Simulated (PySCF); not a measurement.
Isomers of C4H8FNSi2, one conformer each; single-point electronic energies without zero-point terms and without any empirical dispersion term.

Level: wB97X-D/def2-SVPD in PySCF, non-relativistic, each on one gas-phase PBE0-D3(BJ)/def2-SVP geometry that isn't relaxed in the solvent. The solvent is an IEF-PCM continuum (Bondi radii, 1.10 Å for H, scaled by 1.2). Specific hydrogen bonds and non-electrostatic terms are outside this model.

```csv
isomer,"relative energy, gas (kcal/mol)",dipole (D)
`C#C[Si@@H]1C[C@@H](F)[SiH2]N1`,0.0,2.36
`N#C[Si@@H]1[SiH2]CC[C@H]1F`,1.7,3.14
`[SiH2]1[SiH2][C@H](F)[C@H](C#N)C1`,14.0,4.57
```

Question: How do the relative energies look in chloroform (ε = 4.711)?

Answer: 
| isomer | relative energy, solvent (kcal/mol) | E(solvent) − E(gas) (kcal/mol) | dipole in solvent (D) |
| --- | --- | --- | --- |
| `C#C[Si@@H]1C[C@@H](F)[SiH2]N1` | 0.0 | -4.2 | 2.78 |
| `N#C[Si@@H]1[SiH2]CC[C@H]1F` | 1.4 | -4.6 | 3.78 |
| `[SiH2]1[SiH2][C@H](F)[C@H](C#N)C1` | 12.5 | -5.8 | 5.52 |

The order is unchanged. Conformers: `[CH:1]#[C:2][Si@@H:3]1[CH2:4][C@@H:5]([F:6])[SiH2:7][NH:8]1` with C2–Si3–C4–C5 -87°, Si3–C4–C5–F6 -164°, C4–C5–Si7–N8 31°, C5–Si7–N8–Si3 -9°; `[N:1]#[C:2][Si@@H:3]1[SiH2:4][CH2:5][CH2:6][C@H:7]1[F:8]` with C2–Si3–Si4–C5 -108°, Si3–Si4–C5–C6 25°, Si4–C5–C6–C7 -52°, C5–C6–C7–F8 -61°; `[N:1]#[C:2][C@@H:3]1[CH2:4][SiH2:5][SiH2:6][C@@H:7]1[F:8]` with C2–C3–C4–Si5 -178°, C3–C4–Si5–Si6 24°, C4–Si5–Si6–C7 3°, Si5–Si6–C7–F8 86°. `[SiH2]1[SiH2][C@H](F)[C@H](C#N)C1` gains most from the continuum, and it has the largest gas-phase dipole. The gains span 1.6 kcal/mol, the gas-phase energies 14.0 kcal/mol.

Time and hardware: 6 timed runs behind this (TDDFT wB97X-D/def2-SVPD; inputs of 16 atoms) needed 32 to 88 s of wall time each (median 54 s), on one thread of Intel Xeon Platinum 8488C (where recorded). Some hosts were shared with other jobs, which can slow a run.
